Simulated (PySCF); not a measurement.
Compound: CH4GeNP.
SMILES with atom numbers: `[N:1]#[C:2][GeH2:3][PH2:4]` (hydrogens: H5, H6 on Ge3; H7, H8 on P4)

The closed-shell SCF was solved with PySCF and density fitting under several settings on one GFN2-xTB geometry (grid level 2 and gas phase unless stated).

| settings | basis functions | SCF cycles | E (Eh) | HOMO (eV) | LUMO (eV) | dipole (D) |
| --- | --- | --- | --- | --- | --- | --- |
| CAM-B3LYP/def2-SVPD | 134 | 11 | -2513.2450 | -9.60 | 0.12 | 4.42 |
| revPBE/aug-cc-pVDZ, energy threshold 1e-08 Eh, level shift 0.2 Eh | 145 | 11 | -2513.3306 | -7.19 | -1.67 | 4.23 |

**Question.** Estimate the row for these settings: PBE0/pcSseg-1.

**Answer.** 
```
     settings  basis functions  SCF cycles      E (Eh)  HOMO (eV)  LUMO (eV)  dipole (D)
PBE0/pcSseg-1              119          12  -2512.8509      -8.37      -0.74        4.38
```

**Question.** Over all rows, what range does the HOMO–LUMO gap span?

**Answer.** From 5.52 eV (revPBE/aug-cc-pVDZ, energy threshold 1e-08 Eh, level shift 0.2 Eh) to 9.72 eV (CAM-B3LYP/def2-SVPD). The functional of the narrowest has no exact exchange, that of the widest range-separated exact exchange.

**Question.** And the dipole moment?

**Answer.** From 4.23 D (revPBE/aug-cc-pVDZ, energy threshold 1e-08 Eh, level shift 0.2 Eh) to 4.42 D (CAM-B3LYP/def2-SVPD); the largest is 1.04 times the smallest, and the median is 4.38 D.

Cycle counts include a coarse-grid stage where the run had one.

Shape of the structure used: `[N:1]#[C:2][GeH2:3][PH2:4]`: H–P4–Ge3–C2 165°, H–P4–Ge3–C2 72°.

One conformer stands for the species.

Wall time of the runs with 8 atoms in the input: TDDFT CAM-B3LYP/def2-SVPD, 26 s; PBE0/pcSseg-1 NMR shielding, 27 s; revPBE/aug-cc-pVDZ indirect spin-spin coupling, 52 s. They ran on one thread (processor not recorded). This isn't a like-for-like benchmark.
